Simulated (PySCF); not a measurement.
Basis-set dependence of excited states

C3H12Si2.
Numbering: `[CH3:1][CH2:2][CH2:3][SiH2:4][SiH3:5]` (hydrogens: H6, H7, H8 on C1; H9, H10 on C2; H11, H12 on C3; H13, H14 on Si4; H15, H16, H17 on Si5)

TDDFT with PBE0 (PySCF), vertical singlets, core orbitals frozen in the response, spherical d and f functions. Geometry: PBE0-D3(BJ)/def2-SVP, one conformer, isolated molecule.

Question: Compare 6-31G*, 6-31+G*, def2-SVP, def2-SVPD, aug-cc-pVDZ and def2-TZVP for this molecule.

Answer: 

```json
{"basis": "6-31G*", "functions": "102", "diffuse": "no", "S1 (eV)": "7.27", "S2 (eV)": "7.62", "S3 (eV)": "7.87", "S4 (eV)": "8.25", "S5 (eV)": "8.30", "LUMO (eV)": "0.57", "α (au)": "82.4"}
{"basis": "6-31+G*", "functions": "122", "diffuse": "yes", "S1 (eV)": "6.92", "S2 (eV)": "7.25", "S3 (eV)": "7.47", "S4 (eV)": "7.52", "S5 (eV)": "7.57", "LUMO (eV)": "0.01", "α (au)": "90.8"}
{"basis": "def2-SVP", "functions": "138", "diffuse": "no", "S1 (eV)": "7.23", "S2 (eV)": "7.49", "S3 (eV)": "7.89", "S4 (eV)": "8.15", "S5 (eV)": "8.44", "LUMO (eV)": "0.43", "α (au)": "88.0"}
{"basis": "def2-SVPD", "functions": "204", "diffuse": "yes", "S1 (eV)": "6.97", "S2 (eV)": "7.27", "S3 (eV)": "7.42", "S4 (eV)": "7.57", "S5 (eV)": "7.72", "LUMO (eV)": "0.16", "α (au)": "98.6"}
{"basis": "aug-cc-pVDZ", "functions": "231", "diffuse": "yes", "S1 (eV)": "6.77", "S2 (eV)": "7.04", "S3 (eV)": "7.23", "S4 (eV)": "7.30", "S5 (eV)": "7.34", "LUMO (eV)": "-0.18", "α (au)": "100.7"}
{"basis": "def2-TZVP", "functions": "239", "diffuse": "no", "S1 (eV)": "6.92", "S2 (eV)": "7.21", "S3 (eV)": "7.55", "S4 (eV)": "7.84", "S5 (eV)": "7.89", "LUMO (eV)": "0.16", "α (au)": "96.1"}
```

States are compared by their number. Against the largest diffuse basis here (aug-cc-pVDZ, itself not a converged limit), sets without diffuse functions differ by up to 0.50 eV in S1 and 1.10 eV in S5; the smaller diffuse sets differ by up to 0.21 and 0.38 eV. State by state, the largest deviation of a set without diffuse functions is S1 0.50, S2 0.58, S3 0.65, S4 0.95, S5 1.10 eV. The same number needn't mean the same state in each row. Against aug-cc-pVDZ the polarisability deviates by -18% in 6-31G*, -10% in 6-31+G*, -13% in def2-SVP, -2% in def2-SVPD, -5% in def2-TZVP. A single + in a Pople set puts diffuse functions on heavy atoms only.

Wall time of the runs with 17 atoms in the input: TDDFT PBE0/6-31G*, 9.5 s; TDDFT PBE0/def2-SVP, 16 s; TDDFT PBE0/6-31+G*, 26 s; TDDFT PBE0/def2-TZVP, 34 s; TDDFT PBE0/aug-cc-pVDZ, 66 s; TDDFT PBE0/def2-SVPD, 1.7 min. They ran on one thread of Arm Neoverse N1 or Arm Neoverse V2. The times give a sense of scale, and aren't a controlled comparison. The hosts were shared, so the times are rough.
